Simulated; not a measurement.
`CC[NH][GeH3]`. Charge 0, multiplicity 1.

| atom | x (Å) | y (Å) | z (Å) |
| --- | --- | --- | --- |
| C1 | 1.409 | 1.119 | -0.906 |
| C2 | 0.140 | 0.742 | -0.168 |
| N3 | 0.112 | -0.678 | 0.138 |
| Ge4 | -1.451 | -1.400 | 0.782 |
| H5 | 2.291 | 0.921 | -0.290 |
| H6 | 1.414 | 2.182 | -1.160 |
| H7 | 1.504 | 0.538 | -1.826 |
| H8 | -0.726 | 0.967 | -0.801 |
| H9 | 0.038 | 1.378 | 0.726 |
| H10 | 0.923 | -0.951 | 0.678 |
| H11 | -1.174 | -2.879 | 1.090 |
| H12 | -2.508 | -1.245 | -0.323 |
| H13 | -1.971 | -0.694 | 2.060 |

**Question.** List the harmonic frequencies (cm⁻¹, unscaled) at PBE0-D4/def2-TZVP. (Best estimate.)

**Answer.** The calculation gave: 75, 122, 169, 264, 331, 547, 589, 625, 744, 812, 845, 868, 893, 939, 1091, 1129, 1156, 1291, 1364, 1399, 1424, 1481, 1488, 1509, 2093, 2157, 2167, 2961, 3043, 3049, 3115, 3133, 3568.

**Question.** Is this a minimum?

**Answer.** Yes, all 33 modes are real.

**Question.** Give the ideal-gas thermochemistry at 298.15 K and 1 bar (rigid rotor, harmonic oscillator; point group C1, symmetry number 1).

**Answer.** Zero-point energy 277.8 kJ/mol; H(298) − E = 298.1 kJ/mol; entropy 341.1 J/(mol·K), of which translation 168.5, rotation 109.0, vibration 63.6; G(298) − E = 196.4 kJ/mol. Modes under 100 cm⁻¹ are hindered rotations or soft bends, so the harmonic entropy is rough.

**Question.** And at 400, 500, 600, 800 and 1000 K?

**Answer.** 
| T (K) | H − E (kJ/mol) | S (J/mol/K) | G − E (kJ/mol) |
| --- | --- | --- | --- |
| 400 | 310.2 | 375.9 | 159.9 |
| 500 | 324.6 | 407.9 | 120.6 |
| 600 | 341.1 | 437.9 | 78.3 |
| 800 | 379.2 | 492.5 | -14.8 |
| 1000 | 422.5 | 540.7 | -118.2 |

**Question.** Rotational constants (cm⁻¹)?

**Answer.** 0.7338, 0.05669, 0.05509.

Wall times of runs on this molecule (13 atoms): PBE0-D4/def2-TZVP relaxation, 21 s; PBE0-D4/def2-TZVP vibrational analysis, 75 s. They ran on one NVIDIA H100 GPU, with 2 threads of AMD EPYC 7R13. The hosts and some GPUs were shared, and the program was a development build.
